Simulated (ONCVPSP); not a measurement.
**plutonium (Pu), ONCV: configuration errors across variants**

```json
{
 "Element": "Pu",
 "Generator": "ONCVPSP 4.0.1",
 "Type": "optimised norm-conserving Vanderbilt (ONCV)",
 "Functional": "PBE",
 "Relativity": "scalar-relativistic",
 "Frozen core": "[Xe] 4f14 5d10",
 "Valence charge": "16",
 "Reference configuration": "5f5 6s2 6p6 6d1 7s2",
 "Partial waves": "6s+7s: rc 2.50 bohr, ncon 5, nbas 8, qcut 4.8 1/bohr, 2 projectors; 6p: rc 2.95 bohr, ncon 5, nbas 9, qcut 5 1/bohr, 1 projector; 6d: rc 3.95 bohr, ncon 5, nbas 10, qcut 3.1 1/bohr, 2 projectors, debl 2.8 Ha; 5f: rc 1.85 bohr, ncon 4, nbas 9, qcut 10.4 1/bohr, 2 projectors, debl 2.8 Ha",
 "Local potential": "polynomial inside 1.35 bohr (lpopt 2, dvloc0 -1 Ha)",
 "Core correction": "polynomial model core, fcfact 0.6"
}
```

All-electron excitation energies from the reference (eV): (1) 5f6 6s2 6p6 6d0 7s2 -1.828; (2) 5f6 6s2 6p6 6d0 7s1 4.501; (3) 5f6 6s2 6p6 6d0 7s0 16.221; (4) 5f6 6s2 6p6 6d0 7s1.5 0.703.

A true bound ghost makes a file unfit for plane-wave use even where its test errors are small: the radial tests pick states by their node count and pass the ghost by.

Errors AE − PS in meV (a dash: test not solved or not reliable):

| change | (1) | (2) | (3) | (4) | bound ghosts | GHOST(+) flags above zero |
| --- | --- | --- | --- | --- | --- | --- |
| base | -30 | -21 | -11 | -25 | none | s, d |
| d: qcut 1.9 | -131 | -113 | -73 | -124 | d | s, d |
| d: qcut 2.1 | -115 | -99 | -65 | -109 | d | s, d |
| d: qcut 2.4 | -86 | -73 | -48 | -81 | none | s, d |
| d: qcut 2.7 | -59 | -48 | -31 | -54 | none | s, d |
| d: qcut 3.4 | -14 | -6.1 | +1.4 | -9.5 | d | s |
| d: qcut 3.7 | -2.9 | +4.8 | +11 | +1.6 | none | s, d |
| d: qcut 4.1 | +7.0 | +15 | +19 | +12 | none | s |
| d: qcut 4.6 | +13 | +21 | +25 | +18 | none | s |

**Question.** Give the same row for: d: qcut 4.4.

**Answer.** +12, +19, +24, +16; bound ghosts: none; GHOST(+) flags above zero: s.

Run times: 10 timed runs behind this took 6.6 to 7.6 s of wall time each (median 7.4 s), on one thread (processor not recorded).
